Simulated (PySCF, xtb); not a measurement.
C₂H₅BN₂, SMILES NB1C=NC1. One conformer was computed; it need not be the lowest.

Harmonic wavenumbers (cm⁻¹) from GFN2-xTB in xtb at its own minimum, in rising order: 117, 288, 426, 535, 593, 647, 792, 808, 875, 888, 998, 1058, 1091, 1169, 1210, 1449, 1468, 1540, 1612, 2963, 2993, 3051, 3472, 3508.

**Question.** What does PBE0-D3(BJ)/def2-SVP in PySCF give at its own minimum? (Estimate from the structure and the level; the computed values follow.)

**Answer.** 65, 313, 443, 556, 607, 612, 794, 860, 871, 933, 968, 1113, 1139, 1223, 1282, 1422, 1483, 1624, 1649, 3067, 3122, 3137, 3626, 3732. Paired by order, the mean absolute difference is 58 cm⁻¹ and the zero-point energies are 48.0 and 49.5 kcal/mol.
